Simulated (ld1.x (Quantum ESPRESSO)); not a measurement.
# LDA (PZ) TM semilocal dataset for Cu (Z = 29), non-relativistic all-electron reference.

Input for ld1.x (Quantum ESPRESSO) 7.5:

```
&input
   title='Cu', zed=29., rel=0, dft='PZ', iswitch=3,
   config='[Ar] 3d10 4s0.75 4p0.25 4f-2',
   nld=4, rlderiv=1.30, eminld=-10.0, emaxld=5.0, deld=0.04
 /
 &inputp
   pseudotype=1, tm=.true., lloc=2,
   nlcc=.false.,
   file_pseudopw='Cu.pp', file_wfcaegen='ae.wfc', file_wfcncgen='nc.wfc'
 /
4
3S  1  0   2.00   0.00  0.85  0.85  0.0
3P  2  1   6.00   0.00  0.75  0.75  0.0
4F  4  3  -2.00   0.45  1.20  1.20  0.0
3D  3  2  10.00   0.00  1.15  1.15  0.0
 &test
   configts(1)='3s2 3p6 3d10 4s0.75 4p0.25'
 /
```

Command:

```bash
ld1.x < Cu.in > Cu.out
```

Output (shortened: banner, matrices, multipoles, cross overlaps and the repeated all-electron block are left out):

```
Program LD1 v.7.5
     --------------------------- All-electron run ----------------------------

     Cu

     atomic number is 29.00
     dft =PZ   lsd =0 sic =0 latt =0  beta=0.20 tr2=1.0E-14
     Exchange-correlation= PZ
                           (   1   1   0   0   0   0   0)
     mesh =1199 r(mesh) = 100.25372 a.u. xmin = -7.00 dx = 0.01250
     1 Ry =  13.60569312 eV

     n l     nl                  e(Ry)          e(Ha)          e(eV)
     1 0     1S 1( 2.00)      -641.6209      -320.8104     -8729.6966
     2 0     2S 1( 2.00)       -76.3228       -38.1614     -1038.4251
     2 1     2P 1( 6.00)       -67.0030       -33.5015      -911.6228
     3 0     3S 1( 2.00)        -8.1567        -4.0784      -110.9777
     3 1     3P 1( 6.00)        -5.2605        -2.6302       -71.5724
     3 2     3D 1(10.00)        -0.4461        -0.2230        -6.0692
     4 0     4S 1( 0.75)        -0.3745        -0.1873        -5.0955
     4 1     4P 1( 0.25)        -0.0835        -0.0417        -1.1358

     final scf error:  5.9E-15 reached in  38 iterations

     Etot =   -3275.467122 Ry,   -1637.733561 Ha,  -44565.000499 eV

     Ekin =    3271.905843 Ry,    1635.952921 Ha,   44516.546821 eV
     Encl =   -7845.330119 Ry,   -3922.665059 Ha, -106741.154047 eV
     Eh   =    1426.624997 Ry,     713.312499 Ha,   19410.221912 eV
     Exc  =    -128.667843 Ry,     -64.333921 Ha,   -1750.615185 eV

     normalization and overlap integrals

     s(1S/1S) =  1.000000  <r> =   0.0530  <r2> =    0.0038  r(max) =   0.0349
     s(2S/2S) =  1.000000  <r> =   0.2391  <r2> =    0.0674  r(max) =   0.2009
     s(2P/2P) =  1.000000  <r> =   0.2080  <r2> =    0.0530  r(max) =   0.1604
     s(3S/3S) =  1.000000  <r> =   0.7239  <r2> =    0.6066  r(max) =   0.6189
     s(3P/3P) =  1.000000  <r> =   0.7551  <r2> =    0.6757  r(max) =   0.6267
     s(3D/3D) =  1.000000  <r> =   1.0353  <r2> =    1.5255  r(max) =   0.5961
     s(4S/4S) =  1.000000  <r> =   2.9266  <r2> =   10.1079  r(max) =   2.2710
     s(4P/4P) =  1.000000  <r> =   4.8781  <r2> =   29.4148  r(max) =   3.4736

     ------------------------ End of All-electron run ------------------------

     --------------------- Generating NC pseudopotential ---------------------

      Generating local pot.: lloc=2, matching radius rcloc =   1.1500

      Wfc   3S  rcut= 0.846  Using Troullier-Martins method

      Wfc   3P  rcut= 0.747  Using Troullier-Martins method

      Wfc   4F  rcut= 1.200  Using Troullier-Martins method

     ------------------- End of pseudopotential generation -------------------

     Computing logarithmic derivative in   1.30209
     Computing logarithmic derivative in   1.30209
     Computing the partial wave expansion
     R is outside the sphere for l=    0 j= 0.00
     R is outside the sphere for l=    1 j= 0.00
       no projector for channel:   2
     R is outside the sphere for l=    3 j= 0.00

     ---------------------- Testing the pseudopotential ----------------------

     Cu

     atomic number is 29.00   valence charge is 19.00
     dft =PZ   lsd =0 sic =0 latt =0  beta=0.20 tr2=1.0E-14
     mesh =1199 r(mesh) = 100.25372 xmin = -7.00 dx = 0.01250

     n l     nl             e AE (Ry)        e PS (Ry)    De AE-PS (Ry)
     1 0     3S   1( 2.00)       -8.15671       -8.15671        0.00000
     2 1     3P   1( 6.00)       -5.26048       -5.26048       -0.00000
     3 2     3D   1(10.00)       -0.44608       -0.44608        0.00000
     2 0     4S   1( 0.75)       -0.37452       -0.38286        0.00834  !
     3 1     4P   1( 0.25)       -0.08348       -0.08375        0.00027

     eps = 6.9E-15  iter = 41

     Etot =   -3275.467122 Ry,   -1637.733561 Ha,  -44565.000499 eV
     Etotps =  -388.512060 Ry,    -194.256030 Ha,   -5285.975869 eV

     Ekin =     225.334411 Ry,     112.667205 Ha,    3065.830844 eV
     Encl =    -981.131407 Ry,    -490.565703 Ha,  -13348.972834 eV
     Ehrt =     347.517638 Ry,     173.758819 Ha,    4728.218344 eV
     Ecxc =     -36.756542 Ry,     -18.378271 Ha,    -500.098229 eV
     Epseu=      56.523839 Ry,      28.261919 Ha,     769.046006 eV

     ---------------------- End of pseudopotential test ----------------------
```

Generation and configuration tests took about 1.2 s on one core of a shared server CPU.

Transferability test of the new file with ld1.x, input:

```
&input
   title='Cu', zed=29., rel=0, dft='PZ', iswitch=2,
   config='[Ar] 3d10 4s0.75 4p0.25 4f-2'
 /
 &test
   file_pseudo='Cu.pp', nconf=10,
   configts(1)='3s2 3p6 3d10 4s0.75 4p0.25',
   configts(2)='3s2 3p6 3d10 4s1 4p0',
   configts(3)='3s2 3p6 3d10 4s0 4p0',
   configts(4)='3s2 3p6 3d9 4s0 4p0',
   configts(5)='3s2 3p6 3d7 4s0 4p0',
   configts(6)='3s2 3p6 3d9 4s2 4p0',
   configts(7)='3s2 3p6 3d9 4s1 4p0',
   configts(8)='3s2 3p6 3d9 4s1 4p1',
   configts(9)='3s2 3p6 3d10 4s0.75 4p0.25', lsdts(9)=1,
   configts(10)='3s2 3p6 3d10 4s1 4p0', lsdts(10)=1
 /
```

```bash
ld1.x < Cu.test.in > Cu.test.out
```

Pseudopotential blocks of its output, shortened (energy terms left out):

```
     ---------------------- Testing the pseudopotential ----------------------

     n l     nl             e AE (Ry)        e PS (Ry)    De AE-PS (Ry)
     1 0     3S   1( 2.00)       -8.15671       -8.15671        0.00000
     2 1     3P   1( 6.00)       -5.26048       -5.26048        0.00000
     3 2     3D   1(10.00)       -0.44608       -0.44608        0.00000
     2 0     4S   1( 0.75)       -0.37452       -0.38286        0.00834  !
     3 1     4P   1( 0.25)       -0.08348       -0.08375        0.00027

     eps = 5.6E-15  iter = 29

     Etot =   -3275.467122 Ry,   -1637.733561 Ha,  -44565.000499 eV
     Etotps =  -388.512062 Ry,    -194.256031 Ha,   -5285.975896 eV

     ---------------------- End of pseudopotential test ----------------------

          ---------------------- Testing the pseudopotential ----------------------

     n l     nl             e AE (Ry)        e PS (Ry)    De AE-PS (Ry)
     1 0     3S   1( 2.00)       -8.11472       -8.11377       -0.00095
     2 1     3P   1( 6.00)       -5.21828       -5.21732       -0.00096
     3 2     3D   1(10.00)       -0.40438       -0.40331       -0.00107
     2 0     4S   1( 1.00)       -0.34469       -0.35217        0.00748  !
     3 1     4P   1( 0.00)       -0.05843       -0.05812       -0.00031

     eps = 3.9E-16  iter = 21

     Etot =   -3275.539142 Ry,   -1637.769571 Ha,  -44565.980372 eV
     Etotps =  -388.586054 Ry,    -194.293027 Ha,   -5286.982600 eV
     dEtot_ae =      -0.072019 Ry
     dEtot_ps =      -0.073991 Ry,   Delta E=       0.001972 Ry

     ---------------------- End of pseudopotential test ----------------------

          ---------------------- Testing the pseudopotential ----------------------

     n l     nl             e AE (Ry)        e PS (Ry)    De AE-PS (Ry)
     1 0     3S   1( 2.00)       -8.74760       -8.75119        0.00359
     2 1     3P   1( 6.00)       -5.85285       -5.85647        0.00362
     3 2     3D   1(10.00)       -1.03629       -1.04071        0.00442
     2 0     4S   1( 0.00)       -0.87010       -0.88366        0.01356  !
     3 1     4P   1( 0.00)       -0.48103       -0.48358        0.00255

     eps = 5.1E-15  iter = 17

     Etot =   -3274.937129 Ry,   -1637.468565 Ha,  -44557.789577 eV
     Etotps =  -387.973669 Ry,    -193.986835 Ha,   -5278.650685 eV
     dEtot_ae =       0.529993 Ry
     dEtot_ps =       0.538393 Ry,   Delta E=      -0.008400 Ry

     ---------------------- End of pseudopotential test ----------------------

          ---------------------- Testing the pseudopotential ----------------------

     n l     nl             e AE (Ry)        e PS (Ry)    De AE-PS (Ry)
     1 0     3S   1( 2.00)      -10.00008      -10.01048        0.01039  !
     2 1     3P   1( 6.00)       -7.09639       -7.10660        0.01022  !
     3 2     3D   1( 9.00)       -2.21887       -2.22731        0.00844  !
     2 0     4S   1( 0.00)       -1.62732       -1.64894        0.02163  !
     3 1     4P   1( 0.00)       -1.12223       -1.12661        0.00437

     eps = 1.9E-15  iter = 19

     Etot =   -3273.332057 Ry,   -1636.666029 Ha,  -44535.951459 eV
     Etotps =  -386.362285 Ry,    -193.181142 Ha,   -5256.726678 eV
     dEtot_ae =       2.135065 Ry
     dEtot_ps =       2.149778 Ry,   Delta E=      -0.014713 Ry

     ---------------------- End of pseudopotential test ----------------------

          ---------------------- Testing the pseudopotential ----------------------

     n l     nl             e AE (Ry)        e PS (Ry)    De AE-PS (Ry)
     1 0     3S   1( 2.00)      -13.19575      -13.22631        0.03056  !
     2 1     3P   1( 6.00)      -10.26254      -10.29156        0.02902  !
     3 2     3D   1( 7.00)       -5.26729       -5.27829        0.01100  !
     2 0     4S   1( 0.00)       -3.49309       -3.54413        0.05104  !
     3 1     4P   1( 0.00)       -2.79691       -2.80933        0.01242  !

     eps = 2.5E-15  iter = 14

     Etot =   -3265.979666 Ry,   -1632.989833 Ha,  -44435.917075 eV
     Etotps =  -378.987110 Ry,    -189.493555 Ha,   -5156.382322 eV
     dEtot_ae =       9.487457 Ry
     dEtot_ps =       9.524952 Ry,   Delta E=      -0.037495 Ry

     ---------------------- End of pseudopotential test ----------------------

          ---------------------- Testing the pseudopotential ----------------------

     n l     nl             e AE (Ry)        e PS (Ry)    De AE-PS (Ry)
     1 0     3S   1( 2.00)       -8.51484       -8.51117       -0.00366
     2 1     3P   1( 6.00)       -5.61030       -5.60656       -0.00374
     3 2     3D   1( 9.00)       -0.74785       -0.74127       -0.00658  !
     2 0     4S   1( 2.00)       -0.43415       -0.44146        0.00731  !
     3 1     4P   1( 0.00)       -0.09774       -0.09598       -0.00177

     eps = 5.0E-15  iter = 20

     Etot =   -3275.359918 Ry,   -1637.679959 Ha,  -44563.541917 eV
     Etotps =  -388.417756 Ry,    -194.208878 Ha,   -5284.692793 eV
     dEtot_ae =       0.107204 Ry
     dEtot_ps =       0.094306 Ry,   Delta E=       0.012897 Ry

     ---------------------- End of pseudopotential test ----------------------

          ---------------------- Testing the pseudopotential ----------------------

     n l     nl             e AE (Ry)        e PS (Ry)    De AE-PS (Ry)
     1 0     3S   1( 2.00)       -9.20474       -9.20717        0.00243
     2 1     3P   1( 6.00)       -6.30072       -6.30306        0.00234
     3 2     3D   1( 9.00)       -1.43310       -1.43309       -0.00001
     2 0     4S   1( 1.00)       -1.00491       -1.01843        0.01352  !
     3 1     4P   1( 0.00)       -0.57954       -0.57993        0.00039

     eps = 2.5E-15  iter = 23

     Etot =   -3274.647059 Ry,   -1637.323530 Ha,  -44553.842973 eV
     Etotps =  -387.694560 Ry,    -193.847280 Ha,   -5274.853216 eV
     dEtot_ae =       0.820063 Ry
     dEtot_ps =       0.817502 Ry,   Delta E=       0.002561 Ry

     ---------------------- End of pseudopotential test ----------------------

          ---------------------- Testing the pseudopotential ----------------------

     n l     nl             e AE (Ry)        e PS (Ry)    De AE-PS (Ry)
     1 0     3S   1( 2.00)       -8.66324       -8.66536        0.00212
     2 1     3P   1( 6.00)       -5.75884       -5.76088        0.00204
     3 2     3D   1( 9.00)       -0.89287       -0.89214       -0.00072
     2 0     4S   1( 1.00)       -0.52725       -0.53845        0.01120  !
     3 1     4P   1( 1.00)       -0.16656       -0.16686        0.00030

     eps = 8.0E-15  iter = 23

     Etot =   -3275.011699 Ry,   -1637.505849 Ha,  -44558.804149 eV
     Etotps =  -388.059585 Ry,    -194.029793 Ha,   -5279.819632 eV
     dEtot_ae =       0.455423 Ry
     dEtot_ps =       0.452477 Ry,   Delta E=       0.002946 Ry

     ---------------------- End of pseudopotential test ----------------------

          ---------------------- Testing the pseudopotential ----------------------

     n l     nl             e AE (Ry)        e PS (Ry)    De AE-PS (Ry)
     1 0     3S   1( 1.00)       -8.14943       -8.14945        0.00003
     2 1     3P   1( 3.00)       -5.25363       -5.25365        0.00001
     3 2     3D   1( 5.00)       -0.44383       -0.44402        0.00019
     2 0     4S   1( 0.75)       -0.39309       -0.40145        0.00836  !
     3 1     4P   1( 0.25)       -0.09648       -0.09672        0.00025
     1 0     3S   2( 1.00)       -8.15085       -8.15095        0.00010
     2 1     3P   2( 3.00)       -5.25420       -5.25432        0.00011
     3 2     3D   2( 5.00)       -0.43520       -0.43515       -0.00005
     2 0     4S   2( 0.00)       -0.34084       -0.34934        0.00850  !
     3 1     4P   2( 0.00)       -0.05772       -0.05820        0.00048

     eps = 4.7E-15  iter = 31

     Etot =   -3275.478896 Ry,   -1637.739448 Ha,  -44565.160695 eV
     Etotps =  -388.523808 Ry,    -194.261904 Ha,   -5286.135706 eV
     dEtot_ae =      -0.011774 Ry
     dEtot_ps =      -0.011746 Ry,   Delta E=      -0.000028 Ry

     ---------------------- End of pseudopotential test ----------------------

          ---------------------- Testing the pseudopotential ----------------------

     n l     nl             e AE (Ry)        e PS (Ry)    De AE-PS (Ry)
     1 0     3S   1( 1.00)       -8.10929       -8.10841       -0.00088
     2 1     3P   1( 3.00)       -5.21337       -5.21247       -0.00090
     3 2     3D   1( 5.00)       -0.40473       -0.40392       -0.00081
     2 0     4S   1( 1.00)       -0.36646       -0.37402        0.00756  !
     3 1     4P   1( 0.00)       -0.07240       -0.07204       -0.00036
     1 0     3S   2( 1.00)       -8.11068       -8.10981       -0.00087
     2 1     3P   2( 3.00)       -5.21375       -5.21289       -0.00086
     3 2     3D   2( 5.00)       -0.39458       -0.39343       -0.00115
     2 0     4S   2( 0.00)       -0.31091       -0.31855        0.00764  !
     3 1     4P   2( 0.00)       -0.03575       -0.03576        0.00001

     eps = 6.1E-16  iter = 20

     Etot =   -3275.552608 Ry,   -1637.776304 Ha,  -44566.163597 eV
     Etotps =  -388.599522 Ry,    -194.299761 Ha,   -5287.165848 eV
     dEtot_ae =      -0.085486 Ry
     dEtot_ps =      -0.087460 Ry,   Delta E=       0.001974 Ry

     ---------------------- End of pseudopotential test ----------------------
```
